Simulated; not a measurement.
Ti15+, 7 electrons, occupied as [He] 2s2 2p2 3d1 (not the ground configuration).

Calculated with a radial shooting solver on a logarithmic mesh with Libxc functionals: non-relativistic Kohn-Sham, PBE, spin-polarised, spherical densities, point nucleus; open shells are filled with parallel spins first.

Energy parts (eV):
total: -18290.563
kinetic: 18285.294
electron-nucleus: -38644.961
Hartree: 2720.298
exchange-correlation: -651.194

Orbitals (lengths in bohr, moments of r in powers of bohr; <r^-3> diverges for s and p1/2; r(max) is where P^2 peaks; r(90%) holds 90 % of the orbital's charge):
| orbital | occ. | eigenvalue (eV) | r(90%) | <r^2> | r(max) | <r^-3> |
|---|---|---|---|---|---|---|
| 1s up | 1 | -5558.348 | 0.124 | 0.006548 | 0.04608 | - |
| 1s down | 1 | -5549.210 | 0.124 | 0.006526 | 0.04605 | - |
| 2s up | 1 | -1100.407 | 0.464 | 0.1072 | 0.2579 | - |
| 2s down | 1 | -1080.726 | 0.466 | 0.1082 | 0.2588 | - |
| 2p up | 2 | -1039.772 | 0.422 | 0.08256 | 0.2050 | 318.2 |
| 2p down | 0 | -1017.704 | 0.425 | 0.08364 | 0.2061 | 315.9 |
| 3d up | 1 | -387.2893 | 0.942 | 0.4415 | 0.5244 | 12.96 |
| 3d down | 0 | -376.0772 | 0.950 | 0.4504 | 0.5317 | 12.53 |

The highest occupied level is 3d up at -387.29 eV. The configuration is held as typed, so some empty levels lie below it. The density falls to 0.001 e/bohr^3 at r = 1.45 bohr.

Timing: the calculation behind this took 0.07 s of wall time on one thread (processor not recorded).
